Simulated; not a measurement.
Reactions of ClGeH₃Se (`[Cl][GeH2][SeH]`).

Calculated with an electronic-structure code (gas phase, PBE0-D4/def2-TZVP geometries, no zero-point term in ΔE). CCSD(T)/CBS is the MP2 limit (def2-TZVPP, def2-QZVPP) plus CCSD(T) − MP2 in def2-TZVPP, frozen cores. This one scheme is used for every species, atoms too. Functionals use def2-TZVPP. No spin–orbit coupling; open shells (•) take unrestricted orbitals. Spin–orbit coupling would lower the free atoms: a little for Cl; clearly for Ge, Se. def2 core potentials past Kr. For Br, Ge, Sb, Se, Sn outer-core shells are correlated without core-valence functions, so the limit isn't a true one: a few kJ/mol of doubt a bond, and 10 to 20 or more in all where bonds break to atoms. Scalar relativity is left out up to krypton. One conformer a species, not always the lowest.

```csv
reaction,CCSD(T)/CBS(def2) (kcal/mol)
`[Cl][GeH2][SeH]` + `[OH][SnH3]` → `[OH][SnH2][SeH]` + `[Cl][GeH3]`,-8.8
`[Cl][GeH2][SeH]` + `ClC(Cl)C(Cl)Cl` → `[GeH3][SeH]` + `ClC(Cl)C(Cl)(Cl)Cl`,37.9
`[Cl][GeH2][SeH]` + H–F → `[F][GeH2][Cl]` + H₂Se,?
`[Cl][GeH2][SeH]` + `O[Si](O)(Cl)[SiH2]Cl` → `O[Si](O)(Cl)[GeH2][Cl]` + `Cl[SiH2][SeH]`,-5.8
`[Cl][GeH2][SeH]` → Cl• + Ge• + 3 H• + Se•,?
`[Cl][GeH2][SeH]` + `CO[SiH2]B(O)F` → `C[O][GeH]([Cl])[SeH]` + `OB(F)[SiH3]`,10.6
`[Cl][GeH2][SeH]` + `C[O][SnH]([CH3])[NH2]` → `C[O][SnH]([CH3])[SeH]` + `[NH2][GeH2][Cl]`,?
`[Cl][GeH2][SeH]` + `C[Si](O)(Cl)Br` → `[CH3][GeH]([Cl])[SeH]` + `O[SiH](Cl)Br`,1.9
`[Cl][GeH2][SeH]` + `[SiH3][SiH2]N[SiH2]Cl` → `Cl[SiH2][NH][GeH2][Cl]` + `[SiH3][SiH2][SeH]`,3.9
`[Cl][GeH2][SeH]` + `C[O][Sb]([F])[F]` → `C[O][GeH2][SeH]` + `[F][Sb]([F])[Cl]`,1.0
```

**Question.** Fill in the missing values. (An estimate is asked.)

**Answer.** The program gave: `[Cl][GeH2][SeH]` + H–F → `[F][GeH2][Cl]` + H₂Se: -0.1 kcal/mol; `[Cl][GeH2][SeH]` → Cl• + Ge• + 3 H• + Se•: +373.3 kcal/mol; `[Cl][GeH2][SeH]` + `C[O][SnH]([CH3])[NH2]` → `C[O][SnH]([CH3])[SeH]` + `[NH2][GeH2][Cl]`: -12.3 kcal/mol.

Largest T1 diagnostic: 0.015, for `C[O][Sb]([F])[F]`.

Wall times of runs on species here (2 to 14 atoms): PBE0-D4/def2-TZVPP single point (28 runs), 0.15 to 8.5 s each on 2 to 4 threads, plus one NVIDIA H100 GPU for 6 of the runs; PBE0-D4/def2-TZVP vibrational analysis (20 runs), 1.2 s to 6.3 min each on 2 to 4 threads, plus one NVIDIA H100 GPU for one of the runs. They ran on various AMD EPYC, Arm Neoverse and Intel Xeon processors (where recorded). Some hosts and some GPUs were shared, and the program was a development build.
